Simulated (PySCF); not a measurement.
# Structure from 2D NMR

Compound of formula C6H7O3P. Correlations simulated from computed shifts and the bond graph:

HSQC (one-bond C–H):
```csv
δH,δC
8.08,155.7
4.11,51.9
2.57,14.8
```

HMBC (two and three bonds, from the bond graph):
```csv
δH,δC
8.08,"191.8, 152.8, 14.8"
4.11,165.2
2.57,"155.7, 152.8"
```

Carbons without hydrogens: δ 191.8, 165.2, 152.8.

PySCF calculation with GFN2-xTB geometry and NMR shieldings at PBE0/pcSseg-1/GIAO; isolated molecule, a single conformation, rapidly exchanging positions averaged, relativity neglected.

Scale: $^{1}$H (σref 31.72) and $^{13}$C (σref 186.93) vs TMS (reference shieldings calculated alike).

Exchangeable hydrogens are left out of these lists.

Q: Work out the connectivity.

A: SMILES COC(=O)c1occ(C)p1.

Atom-mapped SMILES (the numbers label the heavy atoms): `[CH3:1][O:2][C:3](=[O:4])[c:5]1[o:6][cH:7][c:8]([CH3:9])[p:10]1`; H(Xn) means a hydrogen on atom n.

1. δC 191.8 is C5, a substituted aromatic carbon next to the ring oxygen.
2. δC 165.2 is C3, an ester carbonyl carbon.
3. δC 155.7 is C7, an aromatic CH next to the ring oxygen (δH 8.08).
4. δC 152.8 is C8, a substituted aromatic carbon.
5. δC 51.9 is C1, a methyl carbon bonded to O (δH 4.11).
6. δC 14.8 is C9, a methyl carbon on an aromatic ring (δH 2.57).
7. HMBC from δH 8.08 reaches the proton-free carbons C5, C8.
8. HMBC from δH 4.11 reaches the proton-free carbon C3.
9. HMBC from δH 2.57 reaches the proton-free carbon C8.

The shifts were computed for this structure.

Shifts are as computed. Against solution values, carbons near 30 ppm lie about +3 ppm off and those near 130 ppm about +5 ppm. Of 1211 compounds with measured shifts, 218 miss one by over three times the rms of a fit or turn the order of signals round; such compounds aren't used in these exercises.

Run time: the PBE0/pcSseg-1 NMR shielding run behind this (17 atoms in its input) took 80 s on one thread of AMD EPYC, with a peak memory of 0.94 GiB. The host was shared, so the time is rough.
